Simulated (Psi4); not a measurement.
HCl, charge +1, doublet, geometry from GFN2-xTB (a state made from the parent by changing its charge; the spin is typed, not shown lowest).

Psi4 was given this input:
```
memory 2 GB

molecule mol {
1 2
  Cl   -0.000000   -0.000000   -0.073948
  H     0.000000    0.000000    1.257119
}

set basis aug-cc-pvdz
set reference uks

energy('pbe')
print_variables()
```

Task: What does this run give for the number of basis functions, total energy, nuclear repulsion energy, <S^2>?

Result: 
```
Item                              Value
-------------------------  ------------
number of basis functions            36
total energy               -460.1515 Eh
nuclear repulsion energy      6.7585 Eh
<S^2>                             0.752
```

These values belong to the state on which the SCF converged, which isn't shown to be the lowest.
